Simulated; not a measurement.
Intended: C₃H₂N (SMILES C=[C-]C#N), charge -1, singlet, at a GFN2-xTB geometry (a gas-phase anion, which may not be bound at this level), the program with CCSD/6-31G.

Input for the program:
Input:
```yaml
crystal:
  periodic: [false, false, false]
  atoms:
    - {symbol: C, position_ang: [-0.12059477, -1.69585943, 0.00866156]}
    - {symbol: C, position_ang: [0.47895936, -0.51486817, 0.00668191]}
    - {symbol: C, position_ang: [-0.03651961, 0.73711114, -0.00446379]}
    - {symbol: H, position_ang: [-1.21576023, -1.89347303, 0.00117367]}
    - {symbol: H, position_ang: [0.46167312, -2.62351069, 0.01849443]}
    - {symbol: N, position_ang: [-0.16814039, 1.90838321, -0.01213517]}
basis:
  gaussian:
    orbitals: 6-31G
total_charge: -1
magnetization: {spin_polarized: true, initial_magnetization: 1}
correlation: {method: ccsd}
```

The log (banner, timings and long lists left out):

```
Error: a molecule whose nuclei and cores have a total charge of 27 cannot have a net charge of -1 together with 1 unpaired electrons
```

Problem. Why isn't this the intended calculation, and what should change?

Solution. initial_magnetization was given the multiplicity, not the unpaired electrons. The program stops before any SCF cycle: `Error: a molecule whose nuclei and cores have a total charge of 27 cannot have a net charge of -1 together with 1 unpaired electrons`. Mend: 0.
```diff
 total_charge: -1
-magnetization: {spin_polarized: true, initial_magnetization: 1}
+magnetization: {spin_polarized: false}
 correlation: {method: ccsd}
```
The mended run converges to -169.44414 Eh.
